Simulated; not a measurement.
Consider the hydrogenolysis of the Si–N bond: `CC[Si]N` + H₂ → `CC[SiH]` + NH₃.

Program: an electronic-structure code. Geometries: PBE0-D4/def2-TZVP. ΔE: electronic, gas phase. CBS: MP2 limit from def2 TZ/QZ plus the TZ coupled-cluster correction, frozen cores. This one scheme is used for every species. One conformer a species, not always the lowest.

`CC[Si]N`:

Z-matrix (Å, degrees):
```
C
C 1 1.521
H 1 1.094 2 111.6
H 1 1.093 2 112.1 3 119.8
H 1 1.094 2 111.6 3 -120.3
Si 2 1.913 1 120.9 3 60.2
H 2 1.100 1 110.6 3 -62.8
H 2 1.100 1 110.6 3 -176.8
N 6 1.708 2 100.1 1 0.0
H 9 1.008 6 121.5 2 -180.0
H 9 1.010 6 126.4 2 -0.0
```

H₂:

```xyz
2

H    -0.240    0.122   -0.259
H     0.240   -0.122    0.259
```

`CC[SiH]`:

Cartesian coordinates in Å:
```
C -0.892 -0.293 -0.219
C 0.449 0.415 -0.367
Si 1.550 0.734 1.136
H -1.347 -0.516 -1.188
H -1.603 0.325 0.336
H -0.781 -1.231 0.329
H 0.363 1.322 -0.974
H 1.152 -0.228 -0.938
H 1.110 -0.528 1.886
```

NH₃:

```xyz
4

N     0.224   -0.160   -0.058
H     0.465    0.621    0.539
H    -0.190    0.224   -0.898
H    -0.499   -0.685    0.417
```

```
  species  MP2/def2-TZVPP energy (Eh)
`CC[Si]N`                  -423.92688
       H₂                    -1.16460
`CC[SiH]`                  -368.59260
      NH₃                   -56.45581
```

Question: Work out ΔE.

Answer: ΔE = (-368.59260) + (-56.45581) − (-423.92688) − (-1.16460) = 0.04307 Eh = +113.1 kJ/mol. CCSD(T)/CBS gives +105.7 kJ/mol.

Question: What do rigid-rotor, harmonic-oscillator terms from PBE0-D4/def2-TZVP frequencies (298.15 K, 1 bar) make of the CCSD(T)/CBS value? (Best estimate.)

Answer: the program gave: ΔZPE = +9.3 kJ/mol, ΔH = +113.8 kJ/mol, ΔS = 37 J/(mol·K), ΔG = +102.9 kJ/mol.

Largest T1 diagnostic among the species: 0.013.

From PBE to PBE0 (25 % exact exchange), in def2-TZVPP and without D4, ΔE moves by −4.3 kJ/mol. The D4 term adds +8.6 kJ/mol with B3LYP and +4.6 kJ/mol with PBE0; it sums over pairs of atoms, weighted by their polarisabilities, and B3LYP, whose exchange is more repulsive, gets the larger term.

B3LYP here is the variant with VWN-RPA as its local correlation; programs differ in this.

Wall times of runs on species here (2 to 11 atoms): PBE0-D4/def2-TZVPP single point (4 runs), 0.05 to 4.4 s each; PBE0-D4/def2-TZVP relaxation (4 runs), 0.15 to 46 s each; CCSD(T)/def2-TZVPP single point (4 runs), 0.1 to 98 s each; PBE0-D4/def2-TZVP vibrational analysis (4 runs), 0.15 s to 4.2 min each. They ran on 2 threads of AMD EPYC 7R13 (where recorded). Some hosts were shared with other jobs. The program was a development build.
